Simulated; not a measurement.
## Which isomer of C2H5OZn gives these data?

These gas-phase data were calculated for one isomer of C2H5OZn at BLYP-D3(BJ)/def2-SVP (harmonic, unscaled wavenumbers; equilibrium rotational constants with average atomic masses):

```
rotational constants            : 9.866, 2.774, 2.298 GHz
all wavenumbers above 1500 cm⁻¹ : 3641, 3036, 2994, 2958, 2849
```

Candidates:

(1) the doublet with the links of `CC[O][Zn]`
(2) the doublet with the links of `OC[CH2][Zn]`

**Question.** Which candidate do the data belong to?

**Answer.** Candidate (2). The band at 3641 cm⁻¹ lies where the O–H stretch is expected; (1) has no mode between 3300 and 4000 cm⁻¹.

The same quantities for all candidates:

```
     rotational constants (GHz)   wavenumbers above 1500 cm⁻¹  E above the lowest, BLYP-D3(BJ)/def2-SVP (kcal/mol)
(1)         12.72, 2.479, 2.183  3032, 3002, 2928, 2881, 2846                                                  0.0
(2)         9.866, 2.774, 2.298  3641, 3036, 2994, 2958, 2849                                                 15.1
```

Harmonic stretches to hydrogen usually lie a few per cent above observed fundamentals. Each candidate is one conformer. Open shells are spin-unrestricted. Programs: an electronic-structure code.

Timing: 4 timed runs behind this (inputs of 9 atoms) took 35 s to 1.7 min of wall time each, on 2 threads of Arm Neoverse V1. Launch command: `dft run input.yaml --threads 2 --pin off --max-ram 4350MiB --events-out events.jsonl --progress --plain --runs-dir runs`. The hosts were shared with other jobs. The program was a development build.
